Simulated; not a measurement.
C3H7FSn, SMILES `C=[CH][SnH]([CH3])[F]`. Total charge 0; spin multiplicity 1. Sn takes the def2 core potential.

| atom | x (Å) | y (Å) | z (Å) |
| --- | --- | --- | --- |
| C1 | 0.4980 | -1.9797 | 0.4483 |
| C2 | 0.1533 | -0.9987 | 1.2745 |
| Sn3 | -0.1954 | 0.9697 | 0.5782 |
| C4 | -0.1138 | 1.1072 | -1.5416 |
| F5 | -2.0384 | 1.3527 | 1.0293 |
| H6 | 0.6800 | -2.9920 | 0.8016 |
| H7 | 0.6130 | -1.8284 | -0.6219 |
| H8 | 0.0504 | -1.2106 | 2.3357 |
| H9 | 0.6694 | 2.1763 | 1.4237 |
| H10 | -0.7513 | 0.3400 | -1.9808 |
| H11 | -0.4737 | 2.0885 | -1.8498 |
| H12 | 0.9086 | 0.9751 | -1.8972 |

**Question.** What are the harmonic wavenumbers in cm⁻¹ at PBE0-D4/def2-TZVP (finite differences of forces, unscaled)? (Estimate.)

**Answer.** The program gave: 58, 68, 104, 146, 154, 270, 459, 527, 550, 562, 587, 608, 760, 780, 999, 1007, 1042, 1228, 1273, 1438, 1450, 1453, 1664, 1940, 3070, 3123, 3162, 3165, 3171, 3203.

**Question.** Is this a minimum?

**Answer.** Yes, all 30 modes are real.

**Question.** Give the ideal-gas thermochemistry at 298.15 K and 1 bar (rigid rotor, harmonic oscillator; point group C1, symmetry number 1).

**Answer.** Zero-point energy 227.4 kJ/mol; H(298) − E = 252.0 kJ/mol; entropy 386.0 J/(mol·K), of which translation 173.7, rotation 115.1, vibration 97.3; G(298) − E = 136.9 kJ/mol. Modes under 100 cm⁻¹ are hindered rotations or soft bends, so the harmonic entropy is rough.

Wall times of runs on this molecule (12 atoms): PBE0-D4/def2-TZVP relaxation, 21 s; PBE0-D4/def2-TZVP vibrational analysis, 77 s. They ran on 4 threads of AMD EPYC 9R45. The hosts were shared, and the program was a development build.
